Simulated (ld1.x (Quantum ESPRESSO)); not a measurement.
## An all-electron radial function and its pseudo partner (Po (Z = 84))

Columns: radius, all-electron u(r) and pseudo u(r) of the 5d shell (level -33.23 eV) of polonium in the configuration [Xe] 4f14 5d10 6s2 6p4; PBE, scalar-relativistic, TM semilocal scheme, ld1.x (Quantum ESPRESSO) 7.5.

| r (bohr) | all-electron | pseudo |
| --- | --- | --- |
| 0.120 | 0.3281 | 0.0089 |
| 0.240 | -0.3759 | 0.0656 |
| 0.360 | -0.4975 | 0.1939 |
| 0.480 | -0.0859 | 0.3840 |
| 0.600 | 0.4018 | 0.6041 |
| 0.720 | 0.7651 | 0.8153 |
| 0.840 | 0.9705 | 0.9746 |
| 0.960 | 1.0465 | 1.0465 |
| 1.080 | 1.0345 | 1.0345 |
| 1.200 | 0.9705 | 0.9705 |
| 1.320 | 0.8799 | 0.8799 |
| 1.440 | 0.7798 | 0.7798 |
| 1.560 | 0.6800 | 0.6800 |
| 1.680 | 0.5863 | 0.5863 |
| 1.800 | 0.5012 | 0.5012 |
| 1.920 | 0.4258 | 0.4258 |
| 2.040 | 0.3600 | 0.3600 |
| 2.160 | 0.3032 | 0.3032 |
| 2.280 | 0.2547 | 0.2547 |
| 2.400 | 0.2134 | 0.2134 |
| 2.520 | 0.1784 | 0.1784 |
| 2.640 | 0.1489 | 0.1489 |
| 2.760 | 0.1242 | 0.1242 |
| 2.880 | 0.1034 | 0.1034 |
| 3.000 | 0.0861 | 0.0861 |
| 3.120 | 0.0716 | 0.0716 |

**Question.** How many radial nodes do the two functions have?

**Answer.** The all-electron 5d function has n − l − 1 = 2; the pseudo-wave has 0, since the states of the same l below it are removed with the core.

**Question.** At about which radius was the pseudo-wave matched?

**Answer.** 1.00 bohr, where the columns begin to agree (steps of 0.12 bohr).

**Question.** Is the pseudo-wave norm-conserving?

**Answer.** Yes: the TM semilocal scheme keeps the norm inside the radius equal to the all-electron one, which fixes the energy derivative of the logarithmic derivative at the level.

Run time: the run behind this took 1.9 s of wall time on one thread (processor not recorded).
